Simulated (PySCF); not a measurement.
# Ionisation energy of At by level of theory

At [Xe] 4f14 5d10 6s2 6p5 (2P) → At⁺ [Xe] 4f14 5d10 6s2 6p4 (3P), as a difference of total energies. Calculation: PySCF 2.14, in aug-cc-pVTZ-PP with ECP60MDF (6s5p4d2f, 55 functions); scalar relativity through the core potential. Correlated levels: valence: 5s2 5p6 5d10 frozen. The calculations carry no spin-orbit coupling.

```
           method  ionisation energy (eV)  difference from reference (eV)
              UHF                   8.984                          -0.334
    MP2 (valence)                   9.695                          +0.377
SCS-MP2 (valence)                   9.699                          +0.381
   CCSD (valence)                   9.727                          +0.409
CCSD(T) (valence)                   9.766                          +0.448
```

Reference: 9.318 eV (measured; NIST Atomic Spectra Database, ionization energies).

Spin-orbit coupling is strong in these open shells (close to jj coupling). The scalar numbers leave it out and a first-order estimate fails, so it can dominate the gap to the real levels.

Errors of the correlated levels include the incompleteness of this basis and the frozen core.
